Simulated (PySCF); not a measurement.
Gas-phase reaction: 6 CF3Br = 3 Br2 + 2 C2F5 + 2 CF4

Method: PySCF energies plus ideal-gas RRHO corrections (1 bar). † marks an energy on the PBE0/def2-TZVP geometry and frequencies; other levels use their own. Open shells (unrestricted): C2F5 (multiplicity 2); the rest are closed-shell singlets. B3LYP is the form with VWN-RPA correlation. Br: all electrons, no relativistic terms. C2F5: computed as isolated molecules; such fragments, hydroxides, amides, oligomers or adducts are transient or little studied in the gas.

PBE/def2-TZVP† gives ΔH°(298 K) = 349 kJ.

Task: What do B3LYP/def2-TZVP†, PBE/def2-SVP, PBE0/def2-QZVP† give?

Result: B3LYP/def2-TZVP†: 297 kJ; PBE/def2-SVP: 349 kJ; PBE0/def2-QZVP†: 316 kJ. For scale, ΔH°(298 K) is 349 kJ at this level, 361 kJ at ωB97M-V/def2-TZVP†, and runs from 146 to 437 kJ over the 18 levels computed.
